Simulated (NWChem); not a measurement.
```json
[
 {"": "A", "SMILES": "[SiH3][Mg][F]", "formula": "MgSiH3F", "geometry optimised at": "B3LYP/6-31G* (spherical d)"},
 {"": "B", "SMILES": "[AlH2][SH]", "formula": "AlH3S", "geometry optimised at": "PBE0/def2-SVP"},
 {"": "C", "SMILES": "[V]([F])(=[NH])([OH])[F]", "formula": "VNH2OF2", "geometry optimised at": "PBE0/def2-SVP"},
 {"": "D", "SMILES": "[Br][Ag]<-[PH3]", "formula": "AgPH3Br", "geometry optimised at": "PBE0/def2-SVP"}
]
```

Rank by dipole moment, lowest first, as NWChem gives it at PBE/def2-SVPD; def2 core potentials past Kr. Flexible species stand in one conformer each, which need not be the lowest.

B (0.92 D), A (1.43 D), C (3.33 D), D (8.24 D)
